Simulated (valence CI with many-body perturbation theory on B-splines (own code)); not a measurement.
## E1 line list for Cf⁹³⁺

Calculated by valence CI with perturbative core correlation (CI+MBPT): three valence electrons over a frozen Dirac-Fock core [He], radial functions for each j: 11 s, 11 p, 10 d, 8 f, 5 g, 2 h, with the one-electron correlation potential Σ1, the two-electron term Σ2, the three-electron term Σ3, Breit, model QED; selected CI, second order for the rest, scaled by the run's own slope (own B-spline code, finite nucleus).

No measured spectrum was set against this ion. As an estimate, large intervals hold to a few tenths of a per cent, small ones and those within an open d or f shell to about a per cent.

Lines 101 to 150 of 550 in falling wavelength, among levels below 2453.3 Ry, chosen from the strongest by gf and those to the six lowest levels. Wavelengths and rates use the calculated energies. Electric multipoles are in the length gauge with retardation, E1 and E2 with the static RPA response of the core. Weak lines are less certain than strong ones. Lines between different terms over intervals too small for the method are left out, as are lines whose strength nearly cancels. The highest levels of a list are the least certain.

Levels are named by their leading jj configuration (3d3/2^4 stands for four electrons in 3d with j = 3/2), which in mixed levels can hold well under half, so a name can repeat and another be missing. Letters in brackets count levels of one name in rising energy.

```
λ vac (nm)                          Upper                          Lower   A (s⁻¹)  S (a.u.) with core polarisation  S without
    0.7085     (2s 2p3/2 3d3/2) J=1/2 [b]         (2s 2p3/2 3p1/2) J=1/2  1.65e+13                         5.79e-03   5.79e-03
    0.7078  (2p1/2 2p3/2 3p3/2) J=1/2 [a]         (2p1/2 2p3/2 3s) J=1/2  1.70e+13                         5.95e-03   5.95e-03
    0.7074     (2s 2p1/2 3p3/2) J=3/2 [b]        (2s 2p1/2 3s) J=1/2 [b]  1.45e+13                         1.02e-02   1.02e-02
    0.7073     (2s 2p3/2 3p3/2) J=3/2 [a]        (2s 2p3/2 3s) J=3/2 [a]  2.17e+13                         1.51e-02   1.51e-02
    0.7067  (2p1/2 2p3/2 3p3/2) J=3/2 [a]         (2p1/2 2p3/2 3s) J=1/2  6.21e+12                         4.33e-03   4.33e-03
    0.7057      (2p1/2 2p3/2 3p3/2) J=7/2         (2p1/2 2p3/2 3s) J=5/2  2.64e+13                         3.66e-02   3.66e-02
    0.7056         (2s 2p1/2 3p3/2) J=1/2        (2s 2p1/2 3s) J=1/2 [b]  2.22e+13                         7.69e-03   7.69e-03
    0.7037  (2p1/2 2p3/2 3d3/2) J=1/2 [a]      (2p1/2 2p3/2 3p1/2) J=1/2  1.73e+13                         5.96e-03   5.96e-03
    0.7036  (2p1/2 2p3/2 3p3/2) J=5/2 [a]     (2p1/2 2p3/2 3s) J=3/2 [a]  2.72e+13                         2.80e-02   2.80e-02
    0.7029          (2p1/2^2 3p3/2) J=3/2             (2p1/2^2 3s) J=1/2  1.57e+13                         1.07e-02   1.07e-02
    0.7026     (2s 2p3/2 3p3/2) J=5/2 [b]        (2s 2p3/2 3s) J=3/2 [b]  2.60e+13                         2.67e-02   2.67e-02
    0.7018  (2p1/2 2p3/2 3d3/2) J=5/2 [b]      (2p1/2 2p3/2 3p1/2) J=5/2  6.20e+12                         6.34e-03   6.34e-03
    0.7015     (2s 2p1/2 3d3/2) J=3/2 [b]         (2s 2p1/2 3p1/2) J=3/2  8.31e+12                         5.66e-03   5.66e-03
    0.6975     (2s 2p3/2 3d5/2) J=5/2 [a]     (2p1/2 2p3/2 3s) J=3/2 [b]  4.79e+12                         4.81e-03   4.81e-03
    0.6968         (2s 2p3/2 3p3/2) J=7/2            (2s 2p3/2 3s) J=5/2  2.89e+13                         3.86e-02   3.86e-02
    0.6963     (2s 2p3/2 3p3/2) J=5/2 [a]        (2s 2p3/2 3s) J=3/2 [a]  1.21e+13                         1.21e-02   1.21e-02
    0.6949  (2p1/2 2p3/2 3p3/2) J=3/2 [b]     (2p1/2 2p3/2 3s) J=3/2 [b]  7.95e+12                         5.26e-03   5.26e-03
    0.6930     (2s 2p3/2 3p3/2) J=1/2 [a]        (2s 2p3/2 3s) J=3/2 [a]  2.42e+13                         7.97e-03   7.97e-03
    0.6926     (2s 2p3/2 3d5/2) J=5/2 [a]         (2p1/2 2p3/2 3s) J=5/2  5.36e+12                         5.27e-03   5.28e-03
    0.6914     (2s 2p3/2 3p3/2) J=3/2 [b]        (2s 2p3/2 3s) J=3/2 [b]  1.33e+13                         8.70e-03   8.70e-03
    0.6903     (2s 2p1/2 3p3/2) J=3/2 [a]        (2s 2p1/2 3s) J=1/2 [a]  2.72e+13                         1.77e-02   1.77e-02
    0.6902  (2p1/2 2p3/2 3p3/2) J=3/2 [b]         (2p1/2 2p3/2 3s) J=1/2  8.55e+12                         5.55e-03   5.55e-03
    0.6898             (2s^2 3p3/2) J=3/2                (2s^2 3s) J=1/2  2.98e+13                         1.93e-02   1.93e-02
    0.6895         (2s 2p1/2 3p3/2) J=5/2            (2s 2p1/2 3s) J=3/2  2.95e+13                         2.86e-02   2.86e-02
    0.6891  (2p1/2 2p3/2 3p3/2) J=5/2 [b]     (2p1/2 2p3/2 3s) J=3/2 [b]  9.53e+12                         9.23e-03   9.23e-03
    0.6877         (2s 2p1/2 3d5/2) J=3/2             (2p1/2^2 3s) J=1/2  1.32e+13                         8.51e-03   8.51e-03
    0.6859     (2s 2p1/2 3p3/2) J=3/2 [b]            (2s 2p1/2 3s) J=3/2  1.37e+13                         8.70e-03   8.71e-03
    0.6858     (2s 2p3/2 3p3/2) J=3/2 [b]            (2s 2p3/2 3s) J=1/2  1.68e+13                         1.07e-02   1.07e-02
    0.6844  (2p1/2 2p3/2 3p3/2) J=3/2 [b]     (2p1/2 2p3/2 3s) J=3/2 [a]  1.01e+13                         6.36e-03   6.36e-03
    0.6844  (2p1/2 2p3/2 3p3/2) J=5/2 [b]         (2p1/2 2p3/2 3s) J=5/2  9.63e+12                         9.14e-03   9.14e-03
    0.6828     (2s 2p3/2 3p3/2) J=1/2 [b]            (2s 2p3/2 3s) J=1/2  2.44e+13                         7.67e-03   7.67e-03
    0.6795     (2s 2p3/2 3p3/2) J=5/2 [a]            (2s 2p3/2 3s) J=5/2  1.67e+13                         1.55e-02   1.55e-02
    0.5004          (2p1/2^2 5p1/2) J=1/2          (2p1/2^2 4d3/2) J=3/2  4.70e+13                         5.81e-03   5.81e-03
    0.5003            (2s 2p1/2 5s) J=3/2     (2s 2p1/2 4p3/2) J=3/2 [b]  1.97e+13                         4.86e-03   4.86e-03
    0.5001     (2s 2p1/2 5p1/2) J=1/2 [a]     (2s 2p1/2 4d3/2) J=3/2 [a]  4.68e+13                         5.78e-03   5.78e-03
    0.5001         (2s 2p1/2 5p1/2) J=3/2         (2s 2p1/2 4d3/2) J=5/2  3.50e+13                         8.63e-03   8.63e-03
    0.5000            (2s 2p1/2 5s) J=3/2         (2s 2p1/2 4p3/2) J=5/2  6.67e+13                         1.65e-02   1.65e-02
    0.5000             (2s^2 5p1/2) J=1/2             (2s^2 4d3/2) J=3/2  4.76e+13                         5.87e-03   5.87e-03
    0.4999             (2p1/2^2 5s) J=1/2          (2p1/2^2 4p3/2) J=3/2  9.02e+13                         1.11e-02   1.11e-02
    0.4997        (2s 2p1/2 5s) J=1/2 [a]     (2s 2p1/2 4p3/2) J=3/2 [a]  8.98e+13                         1.11e-02   1.11e-02
    0.4993                (2s^2 5s) J=1/2             (2s^2 4p3/2) J=3/2  9.01e+13                         1.11e-02   1.11e-02
    0.4993        (2s 2p1/2 5s) J=1/2 [b]         (2s 2p1/2 4p3/2) J=1/2  3.95e+13                         4.85e-03   4.85e-03
    0.4989        (2s 2p1/2 5s) J=1/2 [b]     (2s 2p1/2 4p3/2) J=3/2 [b]  5.05e+13                         6.20e-03   6.20e-03
    0.4667     (2s 2p1/2 5p3/2) J=3/2 [b]     (2s 2p1/2 4d5/2) J=5/2 [b]  1.79e+13                         3.60e-03   3.60e-03
    0.4666          (2p1/2^2 5p3/2) J=3/2          (2p1/2^2 4d5/2) J=5/2  2.12e+13                         4.25e-03   4.25e-03
    0.4664     (2s 2p1/2 5p3/2) J=3/2 [a]     (2s 2p1/2 4d5/2) J=5/2 [a]  2.11e+13                         4.23e-03   4.23e-03
    0.4660             (2s^2 5p3/2) J=3/2             (2s^2 4d5/2) J=5/2  2.06e+13                         4.11e-03   4.11e-03
    0.4660         (2s 2p1/2 5p3/2) J=5/2         (2s 2p1/2 4d5/2) J=7/2  1.88e+13                         5.64e-03   5.64e-03
    0.4653     (2s 2p1/2 5g9/2) J=9/2 [b]  (2p1/2 2p3/2 3d5/2) J=7/2 [b]  7.31e+12                         3.64e-03   3.64e-03
    0.4645     (2s 2p1/2 5g9/2) J=9/2 [a]  (2p1/2 2p3/2 3d5/2) J=7/2 [a]  1.33e+13                         6.59e-03   6.59e-03
```

The calculation behind this needed 52 s (wall time) on one thread of Intel Xeon 6975P-C (Granite Rapids). The host was shared, so the time is rough.
